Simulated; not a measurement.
HfCp2(OH)2 (C₁₀H₁₂HfO₂) was relaxed with PBE-D4 (def2-SVP) in these states: charge +1 doublet, neutral singlet. The geometries follow in no particular order.

In the def2 sets Hf takes a core potential; there is no spin–orbit coupling.

A:

Cartesian coordinates in Å:
```
Hf 0.470 -0.025 0.234
C -1.351 1.670 -0.370
C -0.148 2.416 -0.234
C 0.251 2.365 1.136
C -0.712 1.593 1.846
C -1.697 1.148 0.917
H -1.920 1.526 -1.297
H 0.400 2.915 -1.041
H 1.156 2.822 1.554
H -0.698 1.363 2.918
H -2.573 0.533 1.155
C 0.846 -2.429 -0.575
C 0.916 -1.613 -1.739
C -0.370 -1.039 -1.958
C -1.245 -1.524 -0.935
C -0.493 -2.376 -0.080
H 1.674 -2.981 -0.116
H 1.805 -1.438 -2.358
H -0.641 -0.362 -2.778
H -2.311 -1.286 -0.834
H -0.861 -2.881 0.821
O 2.235 0.715 -0.357
H 2.974 0.129 -0.593
O 0.994 -0.885 1.965
H 1.299 -0.355 2.720
```

B:

| atom | x (Å) | y (Å) | z (Å) |
| --- | --- | --- | --- |
| Hf1 | -0.111 | 0.613 | -0.365 |
| C2 | 0.861 | -1.864 | -0.485 |
| C3 | 1.511 | -1.087 | -1.473 |
| C4 | 0.530 | -0.715 | -2.443 |
| C5 | -0.750 | -1.252 | -2.025 |
| C6 | -0.552 | -1.952 | -0.825 |
| H7 | 1.350 | -2.384 | 0.348 |
| H8 | 2.579 | -0.841 | -1.510 |
| H9 | 0.714 | -0.144 | -3.363 |
| H10 | -1.694 | -1.144 | -2.571 |
| H11 | -1.312 | -2.521 | -0.275 |
| C12 | -0.703 | 1.640 | 1.891 |
| C13 | 0.722 | 1.385 | 1.949 |
| C14 | 0.909 | -0.006 | 1.993 |
| C15 | -0.404 | -0.634 | 1.971 |
| C16 | -1.384 | 0.384 | 1.888 |
| H17 | -1.175 | 2.631 | 1.880 |
| H18 | 1.506 | 2.151 | 1.977 |
| H19 | 1.870 | -0.527 | 2.094 |
| H20 | -0.599 | -1.707 | 2.086 |
| H21 | -2.471 | 0.241 | 1.861 |
| O22 | 1.164 | 1.933 | -0.944 |
| H23 | 1.743 | 2.639 | -1.264 |
| O24 | -1.759 | 1.362 | -1.017 |
| H25 | -2.542 | 1.800 | -1.377 |

Q: Judge from the bond lengths which geometry belongs to which state (an estimate).

A: A is the neutral singlet (Hf1–C2 2.560 Å, Hf1–C15 2.560 Å, Hf1–C6 2.557 Å); B is the charge +1 doublet (Hf1–C2 2.664 Å, Hf1–C15 2.664 Å, Hf1–C6 2.643 Å).

Cost: of two timed runs behind this (PBE-D4/def2-SVP relaxation; inputs of 25 atoms), the shorter took 17 s of wall time and the longer 53 s, on 4 threads of AMD EPYC 9R45. Launch command: `dft run in.yaml --threads 4 --pin off --events-out ev --progress --plain --max-ram 6963MiB`. The hosts were shared, so the times are rough. The program was a development build.
